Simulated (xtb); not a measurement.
Someone meant to run GFN2-xTB run with xtb on C2H7S (SMILES CC[SH2+]), charge +1, singlet, at a GFN2-xTB geometry.

The xtb input:
```
$ xtb mol.xyz --gfn 2 --chrg 1 --uhf 0 --json

# file mol.xyz
10

C    -1.39687184    0.83554816   -0.41512115
C    -0.64617244   -0.47232902   -0.36364883
S     1.03921045   -0.29895051    0.37330792
H    -1.56034075    1.25061175    0.57694656
H    -0.88922469    1.57243792   -1.03357573
H    -2.37373727    0.65209273   -0.85884729
H    -1.15365990   -1.21533529    0.25229539
H    -0.59736295   -0.59881688   -0.66135250
H     1.41579051    0.79650901   -0.32877442
H     0.67554476    0.44153247    1.44764304
```

Output, abridged:

```
   ID    Z sym.   atoms
    1    6 C      1, 2
    2   16 S      3
    3    1 H      4-10

           -------------------------------------------------
          |                Calculation Setup                |
           -------------------------------------------------

           -------------------------------------------------
          |                 G F N 2 - x T B                 |
           -------------------------------------------------

          ...................................................
          :                      SETUP                      :
          :.................................................:
          :  # basis functions                  25          :
          :  # atomic orbitals                  24          :
          :  # shells                           14          :
          :  # electrons                        20          :
          :  max. iterations                   250          :
          :  Hamiltonian                  GFN2-xTB          :
          :  restarted?                      false          :
          :  GBSA solvation                  false          :
          :  PC potential                    false          :
          :  electronic temp.          300.0000000     K    :
          :  accuracy                    1.0000000          :
          :  -> integral cutoff          0.2500000E+02      :
          :  -> integral neglect         0.1000000E-07      :
          :  -> SCF convergence          0.1000000E-05 Eh   :
          :  -> wf. convergence          0.1000000E-03 e    :
          :  Broyden damping             0.4000000          :
          :  net charge                          1          :
          :  unpaired electrons                  0          :
          ...................................................

 iter      E             dE          RMSdq      gap      omega  full diag
   1    -10.7291728 -0.107292E+02  0.340E+00    6.24       0.0  T
   2    -10.7377746 -0.860182E-02  0.173E+00    5.54       1.0  T
   3    -10.7390342 -0.125959E-02  0.744E-01    5.17       1.0  T
   4    -10.7391017 -0.674942E-04  0.200E-01    5.00       1.0  T
   5    -10.7391185 -0.168903E-04  0.481E-02    5.04       1.0  T
   6    -10.7391192 -0.700770E-06  0.228E-02    5.04       1.4  T
   7    -10.7391194 -0.120637E-06  0.537E-03    5.04       5.9  T
   8    -10.7391194 -0.911086E-08  0.171E-03    5.04      18.5  T
   9    -10.7391194 -0.198182E-08  0.384E-04    5.04      82.4  T
[...]
         :: total energy              -7.257153876583 Eh    ::
[...]
     4   1 H        0.925     0.077     2.006     2.215
     5   1 H        0.925     0.084     1.934     2.175
     6   1 H        0.925     0.118     1.632     1.998
     7   1 H        0.925     0.136     1.489     1.908
     8   1 H        1.110     0.229     0.956     1.527
     9   1 H        0.921     0.212     1.038     1.593
    10   1 H        0.921     0.209     1.054     1.605

 Mol. C6AA /au·bohr⁶  :        865.288310
 Mol. C8AA /au·bohr⁸  :      25900.851622
 Mol. α(0) /au        :         46.122407

Wiberg/Mayer (AO) data.
largest (>0.10) Wiberg bond orders for each atom

 ---------------------------------------------------------------------------
     #   Z sym  total        # sym  WBO       # sym  WBO       # sym  WBO
 ---------------------------------------------------------------------------
     1   6 C    3.970 --     2 C    1.018     4 H    0.978     5 H    0.976
                             6 H    0.950
     2   6 C    3.819 --     1 C    1.018     3 S    0.954     7 H    0.922
                             8 H    0.898
     3  16 S    2.914 --     2 C    0.954    10 H    0.936     9 H    0.933
     4   1 H    0.994 --     1 C    0.978
     5   1 H    0.993 --     1 C    0.976
     6   1 H    0.986 --     1 C    0.950
     7   1 H    0.981 --     2 C    0.922
     8   1 H    0.947 --     2 C    0.898
     9   1 H    0.955 --     3 S    0.933
    10   1 H    0.956 --     3 S    0.936
 ---------------------------------------------------------------------------

Topologies differ in total number of bonds
Writing topology from bond orders to xtbtopo.mol

molecular dipole:
                 x           y           z       tot (Debye)
 q only:        0.420       0.292       0.338
   full:        0.441       0.369       0.412       1.799
molecular quadrupole (traceless):
                xx          xy          yy          xz          yz          zz
 q only:        3.125       0.873      -1.656       2.019      -0.142      -1.469
  q+dip:        2.817       1.892      -1.513       1.137      -0.577      -1.304
   full:        2.959       1.808      -1.657       1.443      -0.345      -1.302

           -------------------------------------------------
          | TOTAL ENERGY               -7.257153876583 Eh   |
          | GRADIENT NORM              17.176288653996 Eh/α |
          | HOMO-LUMO GAP               5.042337632528 eV   |
           -------------------------------------------------

normal termination of xtb
```

Question: Diagnose this run.

Answer: Atom 8 was placed far too close to atom 2. The run ends without an error, but with the wrong result: -7.25715 Eh against -10.62407 Eh for the correct input (3.37 Eh). Signs: gap 5.04 eV in place of 5.32 eV; gradient norm 17.176 Eh/bohr in place of 0.000 Eh/bohr. Mend: move it back to a bonding distance.
```diff
-H    -0.59736295   -0.59881688   -0.66135250
+H     -0.48347414    -0.89395523    -1.35599440
```
